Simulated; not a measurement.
Born–Oppenheimer molecular dynamics of C2H8AlCl (12 atoms, charge 0, multiplicity 1). It starts at the highest image of a converged band, a first-order saddle point between two minima.

All numbers below come from RKS B3LYP-D4/6-31G*.

```yaml
ensemble: NVE (velocity Verlet)
time_step: 0.5 fs
steps_asked: 200
starting_velocities_drawn_for: 100 K
seed: 10388
```

First frame:

```xyz
12
Properties=species:S:1:pos:R:3
Al 0.019 0.603 -0.327
Cl 0.010 0.094 2.281
C 1.765 -0.043 -0.934
H 1.806 -1.139 -0.938
H 1.974 0.288 -1.961
H 2.584 0.319 -0.303
C -1.748 0.028 -0.942
H -1.843 -1.066 -0.932
H -2.556 0.438 -0.325
H -1.931 0.355 -1.975
H 0.043 2.063 0.464
H 0.030 1.326 1.627
```

What does the run give?

All steps were run.

```json
{"steps done": "200", "time covered": "100 fs", "mean temperature over the second half": "101 K", "spread of the potential energy over the second half": "2.2 meV per atom", "mean potential energy of the second half above the start": "0.0 meV per atom"}
```

The conserved energy stayed within 0.14 meV per atom of its start (net change 0.11 meV per atom), so the integration is sound. A run of 0.1 ps of so small a system gives no equilibrium averages. The orbitals stay closed-shell, which can raise the energy where a bond breaks towards radicals; this wasn't checked here.

What happens to the structure?

The step under study would form Al1–H11, Cl2–H12 and break Al1–Cl2, H11–H12. These pairs go: Al1–H11 1.66 → 1.60 Å, Cl2–H12 1.39 → 1.30 Å, Al1–Cl2 2.66 → 3.06 Å, H11–H12 1.38 → 3.30 Å. In the last frame they stand as after the step (other bonds may differ from the relaxed reactants and products). It ends as C2H7Al + ClH. Pairs count as bonded within 1.25 times the sum of covalent radii (0.12 Å more for H–H). The details hang on the random start.

How do temperature and energy run in time?


| time (fs) | T (K) | potential energy less start (eV) | conserved less start (meV/atom) |
| --- | --- | --- | --- |
| 0.0 | 100 | 0.000 | 0.00 |
| 3.0 | 41 | 0.078 | 0.13 |
| 6.0 | 65 | 0.046 | 0.05 |
| 9.0 | 44 | 0.074 | 0.09 |
| 12.0 | 57 | 0.056 | 0.05 |
| 15.0 | 62 | 0.049 | 0.03 |
| 18.0 | 26 | 0.097 | 0.11 |
| 21.0 | 77 | 0.031 | 0.03 |
| 24.0 | 35 | 0.085 | 0.14 |
| 27.0 | 85 | 0.020 | 0.02 |
| 30.0 | 40 | 0.079 | 0.12 |
| 33.0 | 86 | 0.018 | 0.02 |
| 36.0 | 64 | 0.047 | 0.07 |
| 39.0 | 58 | 0.056 | 0.09 |
| 42.0 | 78 | 0.029 | 0.06 |
| 45.0 | 55 | 0.059 | 0.11 |
| 48.0 | 103 | -0.004 | 0.00 |
| 51.0 | 59 | 0.055 | 0.12 |
| 54.0 | 124 | -0.031 | 0.01 |
| 57.0 | 88 | 0.017 | 0.11 |
| 60.0 | 110 | -0.012 | 0.06 |
| 63.0 | 103 | -0.004 | 0.08 |
| 66.0 | 112 | -0.014 | 0.07 |
| 69.0 | 126 | -0.034 | 0.02 |
| 72.0 | 76 | 0.032 | 0.12 |
| 75.0 | 123 | -0.029 | 0.02 |
| 78.0 | 84 | 0.023 | 0.13 |
| 81.0 | 123 | -0.029 | 0.03 |
| 84.0 | 81 | 0.026 | 0.10 |
| 87.0 | 116 | -0.020 | 0.03 |
| 90.0 | 110 | -0.012 | 0.06 |
| 93.0 | 92 | 0.012 | 0.09 |
| 96.0 | 101 | 0.000 | 0.05 |
| 99.0 | 71 | 0.039 | 0.11 |

Time of the run: 17 min on 2 threads of Intel(R) Xeon(R) Processor @ 2.50GHz (Skylake/Cascade Lake) (shared host), peak memory 0.19 GiB.
